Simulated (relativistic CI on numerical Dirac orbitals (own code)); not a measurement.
# Forbidden lines of Ra XVIII

Method of calculation: Dirac-Coulomb-Breit CI, KLI orbitals optimised for each configuration, model QED, unscaled Slater integrals (own radial code, finite nucleus).

CI space (outside the closed core [Kr] 4d10): 4f¹⁴5s²5p⁶5d³, 4f¹⁴5s²5p⁶5d²5f, 4f¹⁴5s²5p⁵5d⁴, 4f¹⁴5s²5p⁶5d²6s, 4f¹⁴5s²5p⁶5d²5g, 4f¹⁴5s5p⁶5d⁴, 4f¹⁴5s²5p⁶5d²6p, 4f¹⁴5s²5p⁵5d³5f, 4f¹⁴5s²5p⁶5d5f6s, 4f¹⁴5s²5p⁶5d6s6p, 4f¹⁴5s²5p⁶5d²6d, 4f¹⁴5s²5p⁵5d³5g, 4f¹⁴5s5p⁶5d³5f, 4f¹⁴5s²5p⁵5d³6s, 4f¹⁴5s²5p⁶5d²7s, 4f¹⁴5s²5p⁶5d²6f, 4f¹⁴5s²5p⁶5d²7p, 4f¹⁴5s²5p⁶5d5f5g, 4f¹⁴5s²5p⁶5d5g6p, 4f¹⁴5s²5p⁶5d²7d, 4f¹³5s²5p⁶5d⁴, 4f¹⁴5s²5p⁶5d²8s, 4f¹⁴5s²5p⁶5d²8p, 4f¹⁴5s²5p⁶5d5f², 4f¹⁴5s²5p⁶5f³, 4f¹⁴5s²5p⁶5f²6s, 4f¹⁴5s²5p⁶5f²5g, 4f¹⁴5s²5p⁶5f²6p, 4f¹⁴5s²5p⁶5d6s², 4f¹⁴5s²5p⁶5f6s², 4f¹⁴5s²5p⁶5g6s², 4f¹⁴5s²5p⁶6s²6p, 4f¹⁴5s²5p⁶5d5f6p, 4f¹⁴5s²5p⁶5f6s6p, 4f¹⁴5s²5p⁶5f5g6p, 4f¹⁴5s²5p⁶5f6p², 4f¹⁴5s²5p⁶5d5g², 4f¹⁴5s²5p⁶5f5g², 4f¹⁴5s²5p⁶5g²6s, 4f¹⁴5s²5p⁶5g³, 4f¹⁴5s²5p⁶5g²6p, 4f¹⁴5p⁶5d⁵, 4f¹⁴5p⁵5d⁶, 4f¹⁴5s²5p⁶5d6p², 4f¹⁴5s²5p⁶6s6p², 4f¹⁴5s²5p⁶5g6p², 4f¹⁴5s²5p⁶6p³, 4f¹⁴5s²5p⁶5d5g6s, 4f¹⁴5s²5p⁶5f5g6s, 4f¹⁴5s²5p⁶5g6s6p, 4f¹⁴5s5p⁶5d²6s², 4f¹⁴5s5p⁶5d5f6s², 4f¹⁴5s5p⁶5d5g6s², 4f¹⁴5s5p⁶5d6s²6p. Double excitations out of closed p, d and f shells are left out; levels of such configurations are missing from the list, as are those of other unlisted configurations, and high levels can miss mixing partners. These lack a partner that the ground configuration has and come out too high: 4f¹⁴5s²5p⁵5d³5f, 4f¹⁴5s²5p⁶5d²6d, 4f¹⁴5s²5p⁵5d³5g, 4f¹⁴5s5p⁶5d³5f, 4f¹⁴5s²5p⁵5d³6s.

| λ vac (Å) | Lower | Upper | Type | A (s⁻¹) | E lower (cm⁻¹) | E upper (cm⁻¹) |
| --- | --- | --- | --- | --- | --- | --- |
| 129.62 | 4f¹⁴5s²5p⁶5d³ ⁴F3/2 [1] | 4f¹⁴5s²5p⁶5d²6s ⁴P1/2 [32] | E2 | 3.50e+06 | 0 | 771472 |
| 133.03 | 4f¹⁴5s²5p⁶5d³ ⁴F5/2 [2] | 4f¹⁴5s²5p⁶5d²6s ⁴F5/2 [43] | E2 | 6.26e+05 | 43889 | 795579 |
| 133.46 | 4f¹⁴5s²5p⁶5d³ ⁴F7/2 [4] | 4f¹⁴5s²5p⁶5d²6s ⁴P5/2 [54] | E2 | 1.87e+06 | 59379 | 808676 |
| 133.83 | 4f¹⁴5s²5p⁶5d³ ⁴F5/2 [2] | 4f¹⁴5s²5p⁶5d²6s ⁴F7/2 [41] | E2 | 2.38e+06 | 43889 | 791089 |
| 134.13 | 4f¹⁴5s²5p⁶5d³ ⁴P1/2 [6] | 4f¹⁴5s²5p⁶5d²6s ⁴P5/2 [54] | E2 | 1.48e+06 | 63125 | 808676 |
| 134.91 | 4f¹⁴5s²5p⁶5d³ ⁴F3/2 [1] | 4f¹⁴5s²5p⁶5d²6s ⁴F5/2 [26] | E2 | 3.45e+06 | 0 | 741259 |
| 135.07 | 4f¹⁴5s²5p⁶5d³ ⁴P3/2 [3] | 4f¹⁴5s²5p⁶5d²6s ⁴F5/2 [43] | E2 | 5.81e+05 | 55236 | 795579 |
| 135.88 | 4f¹⁴5s²5p⁶5d³ ⁴F3/2 [1] | 4f¹⁴5s²5p⁶5d²6s ⁴F3/2 [23] | E2 | 1.87e+06 | 0 | 735946 |
| 135.90 | 4f¹⁴5s²5p⁶5d³ ⁴P3/2 [3] | 4f¹⁴5s²5p⁶5d²6s ⁴F7/2 [41] | E2 | 9.00e+05 | 55236 | 791089 |
| 136.31 | 4f¹⁴5s²5p⁶5d³ ²G9/2 [5] | 4f¹⁴5s²5p⁶5d²6s ⁴F5/2 [43] | E2 | 2.36e+06 | 61942 | 795579 |
| 136.67 | 4f¹⁴5s²5p⁶5d³ ⁴F7/2 [4] | 4f¹⁴5s²5p⁶5d²6s ⁴F7/2 [41] | E2 | 1.10e+06 | 59379 | 791089 |
| 137.15 | 4f¹⁴5s²5p⁶5d³ ²G9/2 [5] | 4f¹⁴5s²5p⁶5d²6s ⁴F7/2 [41] | E2 | 7.00e+05 | 61942 | 791089 |
| 137.44 | 4f¹⁴5s²5p⁶5d³ ⁴F5/2 [2] | 4f¹⁴5s²5p⁶5d²6s ⁴P1/2 [32] | E2 | 1.21e+06 | 43889 | 771472 |
| 139.91 | 4f¹⁴5s²5p⁶5d³ ⁴P5/2 [7] | 4f¹⁴5s²5p⁶5d²6s ⁴P5/2 [54] | E2 | 1.06e+06 | 93927 | 808676 |
| 143.25 | 4f¹⁴5s²5p⁶5d³ ⁴F9/2 [9] | 4f¹⁴5s²5p⁶5d²6s ⁴P5/2 [54] | E2 | 2.75e+06 | 110612 | 808676 |
| 143.40 | 4f¹⁴5s²5p⁶5d³ ⁴F5/2 [2] | 4f¹⁴5s²5p⁶5d²6s ⁴F5/2 [26] | E2 | 9.13e+05 | 43889 | 741259 |
| 143.44 | 4f¹⁴5s²5p⁶5d³ ⁴P5/2 [7] | 4f¹⁴5s²5p⁶5d²6s ⁴F7/2 [41] | E2 | 2.86e+05 | 93927 | 791089 |
| 144.50 | 4f¹⁴5s²5p⁶5d³ ⁴F5/2 [2] | 4f¹⁴5s²5p⁶5d²6s ⁴F3/2 [23] | E2 | 2.17e+06 | 43889 | 735946 |
| 144.71 | 4f¹⁴5s²5p⁶5d³ ⁴F7/2 [8] | 4f¹⁴5s²5p⁶5d²6s ⁴F5/2 [43] | E2 | 3.07e+06 | 104554 | 795579 |
| 145.66 | 4f¹⁴5s²5p⁶5d³ ⁴F7/2 [8] | 4f¹⁴5s²5p⁶5d²6s ⁴F7/2 [41] | E2 | 1.04e+06 | 104554 | 791089 |
| 145.77 | 4f¹⁴5s²5p⁶5d³ ⁴P3/2 [3] | 4f¹⁴5s²5p⁶5d²6s ⁴F5/2 [26] | E2 | 4.51e+05 | 55236 | 741259 |
| 145.99 | 4f¹⁴5s²5p⁶5d³ ⁴F9/2 [9] | 4f¹⁴5s²5p⁶5d²6s ⁴F5/2 [43] | E2 | 6.85e+05 | 110612 | 795579 |
| 146.65 | 4f¹⁴5s²5p⁶5d³ ⁴F7/2 [4] | 4f¹⁴5s²5p⁶5d²6s ⁴F5/2 [26] | E2 | 1.86e+06 | 59379 | 741259 |
| 146.91 | 4f¹⁴5s²5p⁶5d³ ⁴P3/2 [3] | 4f¹⁴5s²5p⁶5d²6s ⁴F3/2 [23] | E2 | 1.44e+06 | 55236 | 735946 |
| 146.96 | 4f¹⁴5s²5p⁶5d³ ⁴F9/2 [9] | 4f¹⁴5s²5p⁶5d²6s ⁴F7/2 [41] | E2 | 1.33e+06 | 110612 | 791089 |
| 147.21 | 4f¹⁴5s²5p⁶5d³ ²G9/2 [5] | 4f¹⁴5s²5p⁶5d²6s ⁴F5/2 [26] | E2 | 2.89e+06 | 61942 | 741259 |
| 147.59 | 4f¹⁴5s²5p⁶5d³ ⁴P5/2 [7] | 4f¹⁴5s²5p⁶5d²6s ⁴P1/2 [32] | E2 | 4.38e+06 | 93927 | 771472 |
| 147.76 | 4f¹⁴5s²5p⁶5d³ ⁴P3/2 [10] | 4f¹⁴5s²5p⁶5d²6s ⁴F5/2 [43] | E2 | 1.49e+06 | 118794 | 795579 |
| 147.81 | 4f¹⁴5s²5p⁶5d³ ⁴F7/2 [4] | 4f¹⁴5s²5p⁶5d²6s ⁴F3/2 [23] | E2 | 9.80e+05 | 59379 | 735946 |
| 148.63 | 4f¹⁴5s²5p⁶5d³ ⁴P1/2 [6] | 4f¹⁴5s²5p⁶5d²6s ⁴F3/2 [23] | E2 | 8.70e+05 | 63125 | 735946 |
| 148.73 | 4f¹⁴5s²5p⁶5d³ ²P1/2 [11] | 4f¹⁴5s²5p⁶5d²6s ⁴F5/2 [43] | E2 | 4.03e+05 | 123205 | 795579 |
| 148.74 | 4f¹⁴5s²5p⁶5d³ ⁴P3/2 [10] | 4f¹⁴5s²5p⁶5d²6s ⁴F7/2 [41] | E2 | 1.74e+05 | 118794 | 791089 |
| 149.99 | 4f¹⁴5s²5p⁶5d³ ²D5/2 [13] | 4f¹⁴5s²5p⁶5d²6s ⁴F5/2 [43] | E2 | 3.73e+05 | 128875 | 795579 |
| 150.56 | 4f¹⁴5s²5p⁶5d³ ²H11/2 [12] | 4f¹⁴5s²5p⁶5d²6s ⁴F7/2 [41] | E2 | 5.36e+05 | 126900 | 791089 |
| 155.62 | 4f¹⁴5s²5p⁶5d³ ²D5/2 [13] | 4f¹⁴5s²5p⁶5d²6s ⁴P1/2 [32] | E2 | 3.30e+05 | 128875 | 771472 |
| 1064.9 | 4f¹⁴5s²5p⁶5d³ ⁴P3/2 [10] | 4f¹⁴5s²5p⁶5d³ ²D5/2 [19] | M1 | 3.16e+03 | 118794 | 212697 |
| 1358.0 | 4f¹⁴5s²5p⁶5d³ ⁴P3/2 [3] | 4f¹⁴5s²5p⁶5d³ ²D5/2 [13] | M1 | 2.03e+03 | 55236 | 128875 |
| 1530.4 | 4f¹⁴5s²5p⁶5d³ ⁴F7/2 [8] | 4f¹⁴5s²5p⁶5d³ ²G9/2 [17] | M1 | 3.84e+03 | 104554 | 169896 |
| 1539.5 | 4f¹⁴5s²5p⁶5d³ ²G9/2 [5] | 4f¹⁴5s²5p⁶5d³ ²H11/2 [12] | M1 | 1.32e+03 | 61942 | 126900 |
| 1573.4 | 4f¹⁴5s²5p⁶5d³ ⁴P3/2 [3] | 4f¹⁴5s²5p⁶5d³ ⁴P3/2 [10] | M1 | 4.16e+03 | 55236 | 118794 |
| 1648.4 | 4f¹⁴5s²5p⁶5d³ ⁴F5/2 [2] | 4f¹⁴5s²5p⁶5d³ ⁴F7/2 [8] | M1 | 4.29e+03 | 43889 | 104554 |
| 1686.8 | 4f¹⁴5s²5p⁶5d³ ⁴F9/2 [9] | 4f¹⁴5s²5p⁶5d³ ²G9/2 [17] | M1 | 2.78e+03 | 110612 | 169896 |
| 1951.9 | 4f¹⁴5s²5p⁶5d³ ⁴F7/2 [4] | 4f¹⁴5s²5p⁶5d³ ⁴F9/2 [9] | M1 | 1.17e+03 | 59379 | 110612 |
| 2054.7 | 4f¹⁴5s²5p⁶5d³ ²G9/2 [5] | 4f¹⁴5s²5p⁶5d³ ⁴F9/2 [9] | M1 | 1.79e+03 | 61942 | 110612 |
| 2278.5 | 4f¹⁴5s²5p⁶5d³ ⁴F3/2 [1] | 4f¹⁴5s²5p⁶5d³ ⁴F5/2 [2] | M1 | 2.37e+03 | 0 | 43889 |

Terms are leading LS components. Brackets give the number of a level in order of energy, since labels repeat. The list gives strong lines, with weight on those to low levels, among the lowest 400 of 6532 levels, so that lines to higher ones, which can be the strongest, are missing. Levels whose partners in the same complex of configurations lie outside the list can be far off, and so can their lines. Rates are taken at the computed energies, electric ones in the length gauge.

At this charge energies of transitions that change n are usually good to better than 1 %, and those within a shell (Δn = 0) to a few per cent. Terms inside the open d or f shell come out 10 to 20 % too wide with unscaled integrals.

(1) From the table, what is the radiative lifetime of 4f¹⁴5s²5p⁶5d²6s ⁴F7/2?

Results:

(1) The listed rates from this level add up to about 8.43e+06 s⁻¹, 98 % of its decay; with all channels τ = 1.17e-07 s.

LS names give the leading component of a level, which can be under half, so a name can repeat, a term be missing and a line seem to break the LS rules.

The calculation behind this took 11 s of wall time on one thread of Arm Neoverse V1. The host was shared with other jobs.
